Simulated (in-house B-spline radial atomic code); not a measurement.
# Binding energies in Pa30+

NIST's tabulated ground configuration is [Kr] 4d10 4f14 5s1; each binding energy is the energy of the ion with one electron taken from that subshell, relaxed, less that of the parent. All numbers are computed (Dirac-Hartree-Fock, average of configuration; Fermi nucleus of rms radius 5.69952 fm) with a radial B-spline atomic code at the basis-set limit, not measured. Energies include first-order Breit, QED and recoil terms.

```tsv
subshell	X-ray name	binding energy (eV)	-ε (eV)	relaxation (eV)
2p1/2	L2	21201	21350.4	52.0
2p3/2	L3	17614.6	17717.2	46.4
3p1/2	M2	5869.6	5912.6	22.5
3p3/2	M3	5035.7	5066.6	19.6
3d3/2	M4	4470.8	4501.9	22.9
3d5/2	M5	4302.5	4330.2	22.0
4p1/2	N2	2051.9	2062.1	5.0
4p3/2	N3	1829.2	1835.8	3.9
4d3/2	N4	1570	1575.9	4.2
4d5/2	N5	1528.3	1533.2	3.8
4f5/2	N6	1187.8	1192.6	4.5
4f7/2	N7	1177.2	1181.5	4.3
5s	O1	1033	1035.3	0.4
```

Relaxation = -ε minus the binding energy without Breit, QED and recoil terms.

Emission lines follow as differences of binding energies, with λ = 12398.42 eV·Å / E:

```json
{"line": "L3-M5", "holes": "2p3/2 → 3d5/2", "energy (eV)": "13312.1", "wavelength (Å)": "0.93136"}
{"line": "L2-M4", "holes": "2p1/2 → 3d3/2", "energy (eV)": "16730.2", "wavelength (Å)": "0.74108"}
{"line": "L2-N4", "holes": "2p1/2 → 4d3/2", "energy (eV)": "19631.0", "wavelength (Å)": "0.63157"}
{"line": "M5-N7", "holes": "3d5/2 → 4f7/2", "energy (eV)": "3125.3", "wavelength (Å)": "3.9671"}
{"line": "M4-N6", "holes": "3d3/2 → 4f5/2", "energy (eV)": "3283.0", "wavelength (Å)": "3.7766"}
```

Task: What does it cost to remove both a 2p3/2 and a 4f7/2 electron?

Result: 18862 eV, which is 70.56 eV more than the two single binding energies together.

Run times: 23 timed runs behind this needed 0.86 to 2.4 s of wall time each (median 1.2 s), on one thread (processor not recorded).
